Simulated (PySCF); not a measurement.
Compound: (OMe)3Zr-O-SiH3, C3H12O4SiZr (singlet state).
Bonds: Zr1–O2, Zr1–O4, Zr1–O6, Zr1–O8, O2–C3, O4–C5, O6–C7, O8–Si9. Hydrogens: H10, H11, H12 on C3; H13, H14, H15 on C5; H16, H17, H18 on C7; H19, H20, H21 on Si9.

Method: PBE0-D3(BJ)/def2-SVP geometry optimisation, gas phase, def2 core potentials past Kr in PySCF; density fitting, grid level 1; the optimiser is geomeTRIC in internal coordinates, started from a GFN2-xTB structure with every atom displaced at random (about 0.03 Å).

The end geometry, which sets the zero of energy:
```
atom  x, y, z in Å
Zr1    -0.0595    0.0028    0.0001
O2     -1.1918   -1.2560    0.9174
C3     -2.0426   -2.0678    1.6408
O4     -0.9602    0.6595   -1.5694
C5     -1.6623    1.1608   -2.6475
O6      0.3706    1.4682    1.1730
C7      0.6362    2.5563    1.9807
O8      1.6047   -0.8913   -0.5410
Si9     3.0203   -1.6319   -0.9517
H10    -3.0023   -2.2130    1.1131
H11    -2.2665   -1.6332    2.6321
H12    -1.5958   -3.0647    1.8062
H13    -2.6894    0.7542   -2.6812
H14    -1.7376    2.2624   -2.5995
H15    -1.1670    0.9001   -3.6000
H16    -0.1234    2.6597    2.7766
H17     0.6422    3.4957    1.3988
H18     1.6225    2.4578    2.4691
H19     3.8412   -1.9101    0.2681
H20     2.7532   -2.9303   -1.6454
H21     3.8210   -0.7632   -1.8698
```

Task: These geometries come from the run, each turned onto the end geometry. Order them by energy, lowest first.
A.
```
atom  x, y, z in Å
Zr1    -0.0568   -0.0090    0.0211
O2     -1.2965   -1.2145    0.9623
C3     -1.5952   -2.3568    0.1844
O4     -1.0742    0.7250   -1.5006
C5     -2.2817    1.3711   -1.1287
O6      0.2903    1.6223    1.0709
C7      1.2909    2.4262    0.4796
O8      1.5892   -0.8240   -0.7337
Si9     2.5664   -1.4410    0.4469
H10    -1.9800   -2.1086   -0.8130
H11    -2.3074   -2.9891    0.7369
H12    -0.6858   -2.9988    0.0869
H13    -2.9303    0.7392   -0.4864
H14    -2.0622    2.2755   -0.5264
H15    -2.8562    1.6595   -2.0178
H16     1.2527    3.4371    0.9360
H17     1.0895    2.5739   -0.6012
H18     2.2976    2.0240    0.6520
H19     1.9788   -1.1677    1.7960
H20     2.6840   -2.9145    0.2504
H21     3.9004   -0.8137    0.2551
```
B.
```
atom  x, y, z in Å
Zr1    -0.0659    0.0366    0.0090
O2     -1.2175   -1.3128    0.8159
C3     -1.7978   -2.5399    0.4967
O4     -1.2036    0.7658   -1.3837
C5     -2.4097    1.4552   -1.5445
O6      0.4435    1.5998    1.0661
C7      1.2888    2.6861    0.8418
O8      1.6082   -0.8553   -0.5660
Si9     2.8991   -1.6083    0.1765
H10    -2.4217   -2.4536   -0.4144
H11    -2.4876   -2.8851    1.2855
H12    -1.0495   -3.3218    0.2728
H13    -3.2483    0.9295   -1.0514
H14    -2.3445    2.4729   -1.1188
H15    -2.6734    1.5565   -2.6102
H16     1.0501    3.5407    1.4925
H17     1.2564    3.0341   -0.2112
H18     2.3467    2.4193    1.0190
H19     2.6726   -1.4684    1.6569
H20     2.9420   -3.0702   -0.1147
H21     4.2252   -0.9652   -0.0473
```
C.
```
atom  x, y, z in Å
Zr1    -0.1896    0.0602   -0.1155
O2     -1.1742   -1.2847    0.8420
C3     -1.8786   -2.1982    1.6199
O4     -1.1473    0.7837   -1.6226
C5     -1.8181    1.2952   -2.7294
O6      0.3077    1.4132    1.1591
C7      0.7838    2.5006    1.8826
O8      1.4489   -0.7977   -0.7879
Si9     2.9035   -1.5965   -0.7228
H10    -2.8636   -2.4356    1.1713
H11    -2.0567   -1.7996    2.6420
H12    -1.3198   -3.1478    1.7142
H13    -2.8528    0.9022   -2.7909
H14    -1.8854    2.3982   -2.6801
H15    -1.2950    1.0261   -3.6708
H16     0.1144    2.7343    2.7370
H17     0.8596    3.4111    1.2510
H18     1.7876    2.2942    2.2935
H19     3.3070   -1.8717    0.6948
H20     2.8075   -2.8993   -1.4524
H21     3.9741   -0.7719   -1.3647
```
D.
```
atom  x, y, z in Å
Zr1    -0.1434    0.0261   -0.0735
O2     -1.1966   -1.3052    0.8415
C3     -1.9533   -2.1324    1.6445
O4     -1.1222    0.7617   -1.5615
C5     -1.7541    1.2288   -2.6945
O6      0.3554    1.4335    1.1418
C7      0.7290    2.5064    1.9247
O8      1.5023   -0.8182   -0.7374
Si9     2.9556   -1.5918   -0.8351
H10    -2.9447   -2.3255    1.1976
H11    -2.1166   -1.6881    2.6419
H12    -1.4565   -3.1083    1.7912
H13    -2.7793    0.8258   -2.7761
H14    -1.8257    2.3313   -2.6873
H15    -1.2067    0.9359   -3.6072
H16     0.0080    2.6730    2.7438
H17     0.7830    3.4357    1.3311
H18     1.7224    2.3407    2.3794
H19     3.4718   -1.9104    0.5334
H20     2.8217   -2.8709   -1.5982
H21     3.9632   -0.7320   -1.5295
```
E.
```
atom  x, y, z in Å
Zr1    -0.0267    0.0199   -0.0069
O2     -1.1590   -1.2470    0.8986
C3     -2.0341   -2.0565    1.5993
O4     -0.9950    0.7151   -1.5155
C5     -1.7186    1.1441   -2.6121
O6      0.4334    1.4715    1.1705
C7      0.6571    2.5706    1.9781
O8      1.6167   -0.8704   -0.6227
Si9     3.0388   -1.6464   -0.9426
H10    -2.9855   -2.1846    1.0520
H11    -2.2709   -1.6276    2.5912
H12    -1.6015   -3.0598    1.7634
H13    -2.7366    0.7128   -2.6130
H14    -1.8190    2.2445   -2.6173
H15    -1.2255    0.8462   -3.5558
H16    -0.1422    2.6827    2.7342
H17     0.6900    3.5035    1.3851
H18     1.6171    2.4793    2.5166
H19     3.7542   -1.9927    0.3262
H20     2.7862   -2.9151   -1.6947
H21     3.9343   -0.7740   -1.7641
```

Result: E (0.008 eV), D (0.020 eV), C (0.051 eV), B (0.592 eV), A (1.300 eV).

In the order of the answer:

```csv
step,E above end (eV),largest force (eV/Å),rms force component (eV/Å),rms distance from end (Å),rms bond change (Å),bond most changed (Å)
17,0.008,0.10,0.028,0.074,0.001,Zr1–O8 +0.003
14,0.020,0.13,0.035,0.186,0.001,Zr1–O2 +0.003
11,0.051,0.50,0.144,0.291,0.006,O8–Si9 +0.011
5,0.592,0.74,0.164,1.445,0.013,Zr1–O6 +0.029
1,1.300,1.37,0.396,1.809,0.023,Zr1–O4 +0.047
```

The cost below is that of the whole optimisation. The run took 20 min of wall time on one thread of an Arm Neoverse V1, on a shared host, and the process peaked at 1.2 GiB of memory.
